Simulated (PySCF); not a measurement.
Ranking problems on computed properties.

All species are isolated and taken at one optimised geometry, non-relativistic unless stated. Electronic properties by PySCF.

The conformers computed, where there is a choice (atom-mapped SMILES and torsion angles):
- `[CH3:1][c:2]1[cH:3][p:4][cH:5][p:6][c:7]1[CH:8]([CH3:9])[CH3:10]`: P6–C7–C8–C9 -80°
- `[CH3:1][c:2]1[p:3][cH:4][cH:5][c:6]([CH:7]([CH3:8])[CH3:9])[p:10]1`: C5–C6–C7–C8 -61°
- `[CH2:1]=[CH:2][CH2:3]/[C:4](=[CH:5]/[Cl:6])[CH2:7][CH:8]([F:9])[F:10]`: C1–C2–C3–C4 -114°, C2–C3–C4–C5 -112°, C3–C4–C7–C8 94°, C4–C7–C8–F9 -67°
- `[CH3:1][C:2](=[O:3])[c:4]1[cH:5][cH:6][cH:7][n:8][cH:9]1`: C1–C2–C4–C5 180°
- `[O:1]=[CH:2][O:3][c:4]1[cH:5][cH:6][o:7][c:8](=[O:9])[cH:10]1`: O1–C2–O3–C4 0°, C2–O3–C4–C5 -179°
- `[CH3:1][c:2]1[c:3]([SiH3:4])[cH:5][s:6][c:7]1[S:8](=[O:9])(=[O:10])[Cl:11]`: S6–C7–S8–O9 143°
- `[CH3:1][c:2]1[p:3][cH:4][cH:5][p:6][c:7]1[CH:8]([CH3:9])[CH3:10]`: P6–C7–C8–C9 74°
- `[F:1][CH2:2][c:3]1[cH:4][cH:5][cH:6][cH:7][cH+:8][cH:9]1`: F1–C2–C3–C4 180°
- `[CH3:1][c:2]1[cH:3][p:4][c:5]([CH:6]([CH3:7])[CH3:8])[p:9][cH:10]1`: P4–C5–C6–C7 62°

The conformers of `O=CN[C@@]12C=C[C@H]3[C@@H]1[C@H]32` aren't listed.

Task: Rank by dipole moment, highest first (PBE0/pcSseg-1 at GFN2-xTB geometries).
A. `Cc1pccc(C(C)C)p1`
B. `O=COc1cc(=O)occ1`
C. `c1(c(C)c(S(Cl)(=O)=O)sc1)[SiH3]`
D. `Cc1cpcpc1C(C)C`
E. `Cc1pccpc1C(C)C`
F. `CC(=O)c1cccnc1`
G. `C(=C/Cl)(/CC(F)F)CC=C`

Result: B (5.79 D), C (5.12 D), D (2.48 D), G (2.19 D), A (1.43 D), E (1.17 D), F (0.95 D).

Task: Give the two extremes of that set in atomic units.

Result: `CC(=O)c1cccnc1`: 0.37 au; `O=COc1ccoc(=O)c1`: 2.28 au.

Task: Rank by smallest rotational constant, highest first (GFN2-xTB).
A. `CC(=O)c1cccnc1`
B. `O=COc1ccoc(=O)c1`
C. `FCc1cccc[cH+]c1`
D. `CC1=PC=CP=C1C(C)C`

Result: A (0.946 GHz), C (0.870 GHz), B (0.726 GHz), D (0.602 GHz).

Task: Give the two extremes of that set in cm⁻¹.

Result: `Cc1pccpc1C(C)C`: 0.0201 cm⁻¹; `CC(=O)c1cccnc1`: 0.0315 cm⁻¹.

Task: Rank by HOMO energy, lowest first (PBE0/pcSseg-1 at GFN2-xTB geometries).
A. `Cc1c([SiH3])csc1S(=O)(=O)Cl`
B. `Cc1pccpc1C(C)C`
C. `O=COc1ccoc(=O)c1`
D. `C(=C(\CC=C)CC(F)F)/Cl`
E. `FCc1cccc[cH+]c1`
F. `CC1=CP=C(C(C)C)P=C1`
G. `O=CN[C@@]12C=C[C@H]3[C@@H]1[C@H]32`

Result: E (-13.29 eV), A (-7.85 eV), D (-7.41 eV), C (-7.29 eV), F (-7.13 eV), B (-6.74 eV), G (-6.52 eV).

Task: Rank by HOMO–LUMO gap, lowest first (PBE0/pcSseg-1 at GFN2-xTB geometries).
A. `Cc1pccpc1C(C)C`
B. `Cc1c([SiH3])csc1S(=O)(=O)Cl`
C. `Cc1pccc(C(C)C)p1`
D. `O=CN[C@@]12C=C[C@H]3[C@@H]1[C@H]32`

Result: A (4.54 eV), C (5.11 eV), B (5.72 eV), D (6.51 eV).

Task: By how much do the two ends of that ranking differ?

Result: By 1.97 eV, between `O=CN[C@@]12C=C[C@H]3[C@@H]1[C@H]32` and `Cc1pccpc1C(C)C`.

Run times: 10 timed runs behind this (PBE0/pcSseg-1 NMR shielding; inputs of 14 to 22 atoms) needed 23 s to 3.4 min of wall time each (median 86 s), on one thread of Arm Neoverse N1 or Intel Xeon at 2.5 GHz (where recorded). Some hosts were shared with other jobs, which can slow a run.
